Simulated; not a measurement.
Species: C$_{9}$H$_{20}$, SMILES `CCC(CC)(CC)CC` (charge 0, multiplicity 1), formula C₉H₂₀.

Problem. How many basis functions does frozen-core CCSD(T)/cc-pVDZ // B3LYP-D3(BJ)/def2-SVP use, how many core orbitals are frozen, and how many electrons are correlated?

Solution. 226 basis functions and 9 frozen orbitals, which leaves 56 correlated electrons. Core time is of the order of minutes.
